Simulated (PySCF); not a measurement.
Isomers of C2H10O2SSi2, mass 153.994 u with the commonest isotopes. Computed with CAM-B3LYP/def2-SVPD in PySCF (dipole) on a GFN2-xTB geometry, gas phase. One conformer each, none proved a minimum here; rigid rotors.

Question: Order these by rotational constant C, largest first.
A. `[OH:1][CH2:2][CH2:3][O:4][SiH2:5][S:6][SiH3:7]` with H–O1–C2–C3 168°, O1–C2–C3–O4 -63°, C2–C3–O4–Si5 40°, C3–O4–Si5–S6 172°, O4–Si5–S6–Si7 5°
B. `[CH3:1][CH2:2][O:3][SiH2:4][S:5][SiH2:6][OH:7]` with C1–C2–O3–Si4 67°, C2–O3–Si4–S5 44°, O3–Si4–S5–Si6 169°, Si4–S5–Si6–O7 -65°, S5–Si6–O7–H -49°
C. `[CH3:1][O:2][CH2:3][S:4][SiH2:5][O:6][SiH3:7]` with C1–O2–C3–S4 173°, O2–C3–S4–Si5 -39°, C3–S4–Si5–O6 -49°
D. `[CH3:1][S:2][CH2:3][O:4][SiH2:5][O:6][SiH3:7]` with C1–S2–C3–O4 -65°, S2–C3–O4–Si5 -50°, C3–O4–Si5–O6 -175°, O4–Si5–O6–Si7 67°
E. `[CH3:1][S:2][SiH2:3][CH2:4][SiH:5]([OH:6])[OH:7]` with C1–S2–Si3–C4 -179°, S2–Si3–C4–Si5 67°, Si3–C4–Si5–O6 93°, C4–Si5–O6–H -151°, C4–Si5–O7–H -43°

Answer: C (828.8 MHz), E (674.7 MHz), A (656.3 MHz), B (596.7 MHz), D (555.5 MHz).

Question: Order these by out-of-plane moment Σ m c² = (Ia + Ib − Ic)/2, largest first.
A. `[OH:1][CH2:2][CH2:3][O:4][SiH2:5][S:6][SiH3:7]` with H–O1–C2–C3 168°, O1–C2–C3–O4 -63°, C2–C3–O4–Si5 40°, C3–O4–Si5–S6 172°, O4–Si5–S6–Si7 5°
B. `[CH3:1][CH2:2][O:3][SiH2:4][S:5][SiH2:6][OH:7]` with C1–C2–O3–Si4 67°, C2–O3–Si4–S5 44°, O3–Si4–S5–Si6 169°, Si4–S5–Si6–O7 -65°, S5–Si6–O7–H -49°
C. `[CH3:1][S:2][SiH2:3][CH2:4][SiH:5]([OH:6])[OH:7]` with C1–S2–Si3–C4 -179°, S2–Si3–C4–Si5 67°, Si3–C4–Si5–O6 93°, C4–Si5–O6–H -151°, C4–Si5–O7–H -43°
D. `[CH3:1][O:2][CH2:3][S:4][SiH2:5][O:6][SiH3:7]` with C1–O2–C3–S4 173°, O2–C3–S4–Si5 -39°, C3–S4–Si5–O6 -49°
E. `[CH3:1][S:2][CH2:3][O:4][SiH2:5][O:6][SiH3:7]` with C1–S2–C3–O4 -65°, S2–C3–O4–Si5 -50°, C3–O4–Si5–O6 -175°, O4–Si5–O6–Si7 67°

Answer: D (67.95 u·Å²), E (54.31 u·Å²), C (47.57 u·Å²), B (39.64 u·Å²), A (14.91 u·Å²).

Question: Order these by rotational constant A, smallest first.
A. `[CH3:1][S:2][SiH2:3][CH2:4][SiH:5]([OH:6])[OH:7]` with C1–S2–Si3–C4 -179°, S2–Si3–C4–Si5 67°, Si3–C4–Si5–O6 93°, C4–Si5–O6–H -151°, C4–Si5–O7–H -43°
B. `[CH3:1][S:2][CH2:3][O:4][SiH2:5][O:6][SiH3:7]` with C1–S2–C3–O4 -65°, S2–C3–O4–Si5 -50°, C3–O4–Si5–O6 -175°, O4–Si5–O6–Si7 67°
C. `[OH:1][CH2:2][CH2:3][O:4][SiH2:5][S:6][SiH3:7]` with H–O1–C2–C3 168°, O1–C2–C3–O4 -63°, C2–C3–O4–Si5 40°, C3–O4–Si5–S6 172°, O4–Si5–S6–Si7 5°
D. `[CH3:1][CH2:2][O:3][SiH2:4][S:5][SiH2:6][OH:7]` with C1–C2–O3–Si4 67°, C2–O3–Si4–S5 44°, O3–Si4–S5–Si6 169°, Si4–S5–Si6–O7 -65°, S5–Si6–O7–H -49°
E. `[CH3:1][O:2][CH2:3][S:4][SiH2:5][O:6][SiH3:7]` with C1–O2–C3–S4 173°, O2–C3–S4–Si5 -39°, C3–S4–Si5–O6 -49°

Answer: E (1628 MHz), A (2873 MHz), C (3074 MHz), D (3798 MHz), B (4162 MHz).

```csv
SMILES,point group,Ia (u·Å²),Ib (u·Å²),Ic (u·Å²),κ,μa (D),μb (D),μc (D)
COCS[SiH2]O[SiH3],C1,310.49,435.19,609.78,-0.17,0.82,2.56,0.33
CSCO[SiH2]O[SiH3],C1,121.44,896.90,909.71,-1.00,0.06,0.31,0.79
OCCO[SiH2]S[SiH3],C1,164.41,635.45,770.03,-0.89,4.51,1.62,1.11
CS[SiH2]C[SiH](O)O,C1,175.93,668.20,748.99,-0.93,1.30,0.41,0.43
CCO[SiH2]S[SiH2]O,C1,133.07,793.15,846.95,-0.97,0.39,0.61,0.35
```

Run times: 5 timed runs behind this (TDDFT CAM-B3LYP/def2-SVPD; inputs of 17 atoms) took 2.4 to 2.9 min of wall time each (median 2.4 min), on one thread of Intel Xeon at 2.5 GHz. The hosts were shared, so the times are rough.
